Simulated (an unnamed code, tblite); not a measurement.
Spin states of the cluster Si4C, each relaxed with B3LYP-D4/def2-SVP in the unnamed code. Electronic energies in the gas phase.

The xTB rows come from tblite. B3LYP takes the VWN-RPA correlation. Correlated methods freeze 21 core orbitals. The structure comes from a short search, and lower isomers may exist.

Singlet geometry (C2 within 0.1 Å):

```xyz
5

Si    0.2729   -1.5498   -0.3794
Si    0.4840    1.6205   -0.9455
Si   -1.6694   -0.6643    0.7275
Si    1.4539    0.1571    0.6967
C    -0.5415    0.4365   -0.0994
```

Triplet geometry (Cs within 0.1 Å):

```xyz
5

Si    1.334    0.028   -0.755
Si   -0.090    1.553    0.760
Si   -0.940   -0.729   -1.582
Si    0.383   -0.731    1.520
C    -0.687   -0.121    0.058
```

Quintet geometry (Cs within 0.1 Å):

Cartesian coordinates in Å:
```
Si -0.7171 0.6185 -1.5412
Si -1.0885 -0.3165 1.7644
Si 1.1396 -1.2037 -0.7243
Si 0.9614 1.1894 0.4719
C -0.2954 -0.2877 0.0292
```

⟨S²⟩: triplet 2.02 at PBE0-D4/def2-TZVP (pure 2.00), quintet 6.03 at PBE0-D4/def2-TZVP (pure 6.00).

Run but left out: HF/STO-3G (singlet: restricted singlet, unstable in another Hartree–Fock run and untested here); HF/def2-TZVP, HF/def2-TZVPP (singlet: restricted singlet, unstable towards broken spin symmetry).

Only these spin states were relaxed. The triplet has other bonds than the singlet, so the gap mixes isomer and spin. The quintet has other bonds than the singlet, so the gap mixes isomer and spin.

(1) Estimate which spin state lies lowest at each of these levels, and by how much: GFN1-xTB; GFN2-xTB; PBE-D4/def2-TZVP; r2SCAN-D4/def2-TZVP; B3LYP-D4/def2-TZVP; PBE0-D4/def2-TZVP; MP2/def2-TZVP; MP2/def2-TZVPP; CCSD/def2-TZVPP; CCSD(T)/def2-TZVPP.

## Answers

(1) 
| level | triplet − singlet (kcal/mol) | quintet − singlet (kcal/mol) | lowest of these | remarks |
| --- | --- | --- | --- | --- |
| GFN1-xTB | 25.5 | 87.7 | singlet | – |
| GFN2-xTB | 33.6 | 70.8 | singlet | – |
| PBE-D4/def2-TZVP | 18.2 | 63.6 | singlet | – |
| r2SCAN-D4/def2-TZVP | 15.9 | 60.8 | singlet | – |
| B3LYP-D4/def2-TZVP | 19.7 | 61.6 | singlet | – |
| PBE0-D4/def2-TZVP | 16.4 | 60.3 | singlet | – |
| MP2/def2-TZVP | 25.3 | 75.0 | singlet | restricted SCF unstable (singlet) |
| MP2/def2-TZVPP | 25.5 | 75.4 | singlet | restricted SCF unstable (singlet) |
| CCSD/def2-TZVPP | 17.6 | 58.5 | singlet | large T1 (0.027) (singlet), restricted SCF unstable (singlet) |
| CCSD(T)/def2-TZVPP | 20.3 | 64.9 | singlet | large T1 (0.027) (singlet), restricted SCF unstable (singlet) |

Change of the quintet − singlet gap on mixing in exact exchange, in kcal/mol: PBE to PBE0 (25 % exact exchange) -3.3. The xTB methods have no spin-polarisation term.

Time and hardware: timed runs behind this (inputs of 5 atoms), on Arm Neoverse V1. Of these: PBE-D4/def2-TZVP single point in the unnamed code (3 runs), 1.9 to 3.5 s each on 4 threads; PBE0-D4/def2-TZVP single point in the unnamed code (3 runs), 2.4 to 6.5 s each on 4 threads; B3LYP-D4/def2-TZVP single point in the unnamed code (3 runs), 2.6 to 6.5 s each on 4 threads; B3LYP-D4/def2-SVP relaxation in the unnamed code (3 runs), 11 to 34 s each on 4 threads; CCSD(T)/def2-TZVPP single point in the unnamed code (3 runs), 26 s to 9.7 min each on 4 threads. The hosts were shared, so the times are rough. The unnamed code was a development build.
